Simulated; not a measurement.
The gradient vanishes at this geometry of [SbFCl]+.

```xyz
3

Sb     0.0000     0.0000     0.1388
F      0.0000     0.0000     2.0892
Cl     0.0000     0.0000    -2.2280
```
Charge +1, spin multiplicity 1.

Q: A frequency calculation with PBE-D3(BJ)/def2-TZVP with def2 ECPs, restricted follows. What does it show?

A: Saddle of order 2, 187i, 187i cm⁻¹. Modes (cm⁻¹): 187i, 187i, 354, 572. The lowest imaginary mode moves mainly F2. Stepping along it and relaxing lowers the energy by 38.5 kcal/mol: the bonds are kept, in a shape that is bent, 98° (that point against this one: Cl–Sb 2.26 against 2.37 Å; F–Sb 1.88 against 1.95 Å; sorted bond angles differing by up to 82°), and the point group is then Cs (minimum). The finite-difference Hessian keeps the D3 coordination weights fixed.
